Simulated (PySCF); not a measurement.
Match the calculated data to a structure.

All candidates are C8H8.

* Triplet: lowest triplet excitation (Tamm–Dancoff): 2.84 eV [TDA B3LYP/def2-SVPD]
* Polarisability: 99.2 au [B3LYP/def2-SVPD]
* Dipole: 0.80 D [B3LYP/def2-SVPD]
* Rotational structure: rotational constants A, B, C: 3.312, 1.388, 1.053 GHz [GFN2-xTB]
* UV, first state: lowest singlet excitation: 4.68 eV (265 nm, f = 0.366) [TDDFT B3LYP/def2-SVPD]

The electronic properties come from PySCF, for the isolated species, density fitting. Levels stand in brackets. Isolated species at its GFN2-xTB geometry (one conformer only).

Question: Which candidate is it?
A. `c1ccc2c(c1)CC2`
B. `CC#C/C=C1C=C\1C`
C. `C#C/C=C(\C#C)CC`

Answer: C. It is `C#C/C=C(\C#C)CC`. Numbering: `[CH:1]#[C:2]/[CH:3]=[C:4](\[C:5]#[CH:6])[CH2:7][CH3:8]`. Its formula, C8H8, gives 5 degrees of unsaturation: 0 rings and 5 π bonds in the structure found. S1 is mainly HOMO→LUMO (weight 0.94); the largest Löwdin shares of the orbital it empties are 0.19 on a terminal alkyne carbon, 0.17 on the alkene CH carbon, 0.16 on the fully substituted alkene carbon and 0.14 on a terminal alkyne carbon, of the orbital it fills 0.20 on the fully substituted alkene carbon, 0.20 on the alkene CH carbon, 0.14 on a terminal alkyne carbon and 0.13 on a terminal alkyne carbon. The optimised geometry has point group C1 and is an asymmetric top.

The others, at the same levels:
- `c1ccc2c(c1)CC2` fails: its computed lowest singlet excitation is 5.29 eV (234 nm, f = 0.031) (against 4.68 eV), lowest triplet excitation (Tamm–Dancoff) is 4.19 eV (against 2.84 eV) and static isotropic polarisability is 88.3 au (against 99.2 au).
- `CC#C/C=C1C=C\1C` fails: its computed lowest singlet excitation is 3.77 eV (328 nm, f = 0.010) (against 4.68 eV), lowest triplet excitation (Tamm–Dancoff) is 3.07 eV (against 2.84 eV) and static isotropic polarisability is 102.8 au (against 99.2 au).

Each candidate is one conformer, not necessarily the lowest. Dipoles, sizes and rotational constants follow the conformer. The torsions of the flexible species, by atom-mapped SMILES:
- `[CH:1]#[C:2]/[CH:3]=[C:4](\[C:5]#[CH:6])[CH2:7][CH3:8]`: C3–C4–C7–C8 110°

Timing: 3 timed runs behind this (TDDFT B3LYP/def2-SVPD; inputs of 16 atoms) took 41 to 65 s of wall time each, on one thread (processor not recorded).
